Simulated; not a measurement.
**Molecular dynamics of CH6OS2Si**

Input file:

```yaml
crystal:
  periodic: [false, false, false]
  atoms:
    - { symbol: C, position_ang: [-1.221239, 0.10793, 1.590658] }
    - { symbol: S, position_ang: [0.271103, -0.813776, 1.011877] }
    - { symbol: Si, position_ang: [0.561628, 0.184835, -0.864047] }
    - { symbol: O, position_ang: [-0.492855, -0.21326, -2.099969] }
    - { symbol: S, position_ang: [2.561367, -0.318975, -1.507162] }
    - { symbol: H, position_ang: [-2.100987, -0.142399, 0.979919] }
    - { symbol: H, position_ang: [-1.402142, -0.206002, 2.629214] }
    - { symbol: H, position_ang: [-1.046698, 1.194688, 1.569436] }
    - { symbol: H, position_ang: [0.30426, 1.644803, -0.672616] }
    - { symbol: H, position_ang: [-0.46754, -1.156084, -2.35878] }
    - { symbol: H, position_ang: [3.098402, -0.338762, -0.25793] }
basis:
  gaussian: { orbitals: "6-31G*" }
hamiltonian:
  xc: pbe
  dispersion: d4
md:
  timestep: 0.25
  n_steps: 166
  ensemble: nvt_nose_hoover
  temperature: 300.0
  initial_velocities: maxwell_boltzmann
  seed: 219023
  nose_hoover: { tau: 50.0, chain_length: 5 }
scf:
  lower_state_search: "off"
```

Command:

```bash
$ dft run input.yaml --threads 2 --pin off --max-ram 3072MiB --backend cpu --events-out ev --progress --plain --runs-dir out
```

It starts from a relaxed structure.

Output, in part (one step line in 6, the closing report, with atoms numbered from 0):

```
md step     0: t =     0.00 fs  T =   300.0 K  F+E_penalty+E_count = -32714.41514676 eV  E_kin = 0.349002 eV  conserved = -32714.06614476 eV  (20 SCF iters)
md step     6: t =     1.50 fs  T =   250.3 K  F+E_penalty+E_count = -32714.35702367 eV  E_kin = 0.291202 eV  conserved = -32714.06583111 eV  (21 SCF iters)
md step    12: t =     3.00 fs  T =   217.9 K  F+E_penalty+E_count = -32714.31917905 eV  E_kin = 0.253464 eV  conserved = -32714.06580598 eV  (21 SCF iters)
md step    18: t =     4.50 fs  T =   218.2 K  F+E_penalty+E_count = -32714.31959224 eV  E_kin = 0.253838 eV  conserved = -32714.06604852 eV  (21 SCF iters)
md step    24: t =     6.00 fs  T =   161.5 K  F+E_penalty+E_count = -32714.25314157 eV  E_kin = 0.187892 eV  conserved = -32714.06583550 eV  (21 SCF iters)
md step    30: t =     7.50 fs  T =   121.9 K  F+E_penalty+E_count = -32714.20666891 eV  E_kin = 0.141854 eV  conserved = -32714.06573764 eV  (13 SCF iters)
md step    36: t =     9.00 fs  T =   137.1 K  F+E_penalty+E_count = -32714.22412528 eV  E_kin = 0.159551 eV  conserved = -32714.06597356 eV  (21 SCF iters)
md step    42: t =    10.50 fs  T =   127.4 K  F+E_penalty+E_count = -32714.21200945 eV  E_kin = 0.148193 eV  conserved = -32714.06588020 eV  (21 SCF iters)
md step    48: t =    12.00 fs  T =   123.0 K  F+E_penalty+E_count = -32714.20616931 eV  E_kin = 0.143142 eV  conserved = -32714.06583211 eV  (21 SCF iters)
md step    54: t =    13.50 fs  T =   142.7 K  F+E_penalty+E_count = -32714.22817106 eV  E_kin = 0.166022 eV  conserved = -32714.06594839 eV  (21 SCF iters)
md step    60: t =    15.00 fs  T =   143.2 K  F+E_penalty+E_count = -32714.22734292 eV  E_kin = 0.166536 eV  conserved = -32714.06583348 eV  (21 SCF iters)
md step    66: t =    16.50 fs  T =   159.2 K  F+E_penalty+E_count = -32714.24460037 eV  E_kin = 0.185228 eV  conserved = -32714.06584996 eV  (21 SCF iters)
md step    72: t =    18.00 fs  T =   183.6 K  F+E_penalty+E_count = -32714.27116117 eV  E_kin = 0.213546 eV  conserved = -32714.06595958 eV  (21 SCF iters)
md step    78: t =    19.50 fs  T =   183.5 K  F+E_penalty+E_count = -32714.26880860 eV  E_kin = 0.213528 eV  conserved = -32714.06578622 eV  (21 SCF iters)
md step    84: t =    21.00 fs  T =   221.1 K  F+E_penalty+E_count = -32714.31007171 eV  E_kin = 0.257182 eV  conserved = -32714.06588686 eV  (21 SCF iters)
md step    90: t =    22.50 fs  T =   254.5 K  F+E_penalty+E_count = -32714.34585519 eV  E_kin = 0.296032 eV  conserved = -32714.06607290 eV  (22 SCF iters)
md step    96: t =    24.00 fs  T =   215.4 K  F+E_penalty+E_count = -32714.29679714 eV  E_kin = 0.250547 eV  conserved = -32714.06577016 eV  (22 SCF iters)
md step   102: t =    25.50 fs  T =   206.2 K  F+E_penalty+E_count = -32714.28317149 eV  E_kin = 0.239867 eV  conserved = -32714.06581164 eV  (21 SCF iters)
md step   108: t =    27.00 fs  T =   213.9 K  F+E_penalty+E_count = -32714.28911206 eV  E_kin = 0.248817 eV  conserved = -32714.06606990 eV  (22 SCF iters)
md step   114: t =    28.50 fs  T =   145.8 K  F+E_penalty+E_count = -32714.20666702 eV  E_kin = 0.169600 eV  conserved = -32714.06582721 eV  (21 SCF iters)
md step   120: t =    30.00 fs  T =    99.1 K  F+E_penalty+E_count = -32714.15021659 eV  E_kin = 0.115266 eV  conserved = -32714.06567079 eV  (13 SCF iters)
md step   126: t =    31.50 fs  T =   126.5 K  F+E_penalty+E_count = -32714.18032008 eV  E_kin = 0.147138 eV  conserved = -32714.06603868 eV  (22 SCF iters)
md step   132: t =    33.00 fs  T =    99.6 K  F+E_penalty+E_count = -32714.14650737 eV  E_kin = 0.115915 eV  conserved = -32714.06583483 eV  (22 SCF iters)
md step   138: t =    34.50 fs  T =    81.6 K  F+E_penalty+E_count = -32714.12351807 eV  E_kin = 0.094942 eV  conserved = -32714.06565827 eV  (14 SCF iters)
md step   144: t =    36.00 fs  T =   138.4 K  F+E_penalty+E_count = -32714.18736594 eV  E_kin = 0.160990 eV  conserved = -32714.06596968 eV  (21 SCF iters)
md step   150: t =    37.50 fs  T =   156.7 K  F+E_penalty+E_count = -32714.20484629 eV  E_kin = 0.182303 eV  conserved = -32714.06596536 eV  (21 SCF iters)
md step   156: t =    39.00 fs  T =   140.2 K  F+E_penalty+E_count = -32714.18165131 eV  E_kin = 0.163095 eV  conserved = -32714.06570881 eV  (21 SCF iters)
md step   162: t =    40.50 fs  T =   172.2 K  F+E_penalty+E_count = -32714.21490154 eV  E_kin = 0.200286 eV  conserved = -32714.06593638 eV  (22 SCF iters)
md step   166: t =    41.50 fs  T =   181.5 K  F+E_penalty+E_count = -32714.22246526 eV  E_kin = 0.211175 eV  conserved = -32714.06588477 eV  (22 SCF iters)
Total energy: -32714.22250048 eV, -1202.2255023963 hartree
Atom 0 at    -1.132441     0.168893     1.688284 Å, force    -0.166138     0.547191     1.180100 eV/Å
Atom 1 at     0.253523    -0.850007     1.048415 Å, force    -0.152955     0.272509    -0.496834 eV/Å
Atom 2 at     0.516003     0.128502    -0.891479 Å, force     0.005151     0.387936     0.693850 eV/Å
Atom 3 at    -0.406405    -0.180846    -2.256672 Å, force     0.080931    -0.847677    -0.224837 eV/Å
Atom 4 at     2.527081    -0.283816    -1.478500 Å, force     0.712143    -0.234237    -0.338997 eV/Å
Atom 5 at    -2.101567    -0.225695     1.416573 Å, force    -0.520377    -0.420172    -0.460202 eV/Å
Atom 6 at    -1.150984     0.184328     2.815634 Å, force     0.462900    -0.137992    -0.726242 eV/Å
Atom 7 at    -1.101012     1.223651     1.361572 Å, force     0.248145    -0.098728    -0.087030 eV/Å
Atom 8 at     0.253623     1.600129    -0.653676 Å, force    -0.094437    -0.342601    -0.049738 eV/Å
Atom 9 at    -0.282980    -1.059772    -2.716697 Å, force    -0.047549     0.798971     0.591699 eV/Å
Atom 10 at     3.258852    -0.363631    -0.319647 Å, force    -0.527813     0.074798    -0.081768 eV/Å
Dipole moment:    -0.241198    -0.036373     0.187839 e Å
```

All steps were run. The conserved energy stayed within 0.049 meV per atom of its start (net change 0.024 meV per atom), so the integration is sound. The mean temperature of the second half is 46 % below the set value. A run of 0.042 ps of so small a system gives no equilibrium averages.

The same pairs are bonded in the first frame and the last. Pairs count as bonded within 1.25 times the sum of covalent radii (0.12 Å more for H–H).

Last frame:

```xyz
11
Properties=species:S:1:pos:R:3
C -1.132 0.169 1.688
S 0.254 -0.850 1.048
Si 0.516 0.129 -0.891
O -0.406 -0.181 -2.257
S 2.527 -0.284 -1.478
H -2.102 -0.226 1.417
H -1.151 0.184 2.816
H -1.101 1.224 1.362
H 0.254 1.600 -0.654
H -0.283 -1.060 -2.717
H 3.259 -0.364 -0.320
```

The run took 6.3 min on 2 threads of Arm Neoverse N1, with other jobs on the host, peak memory 0.13 GiB.
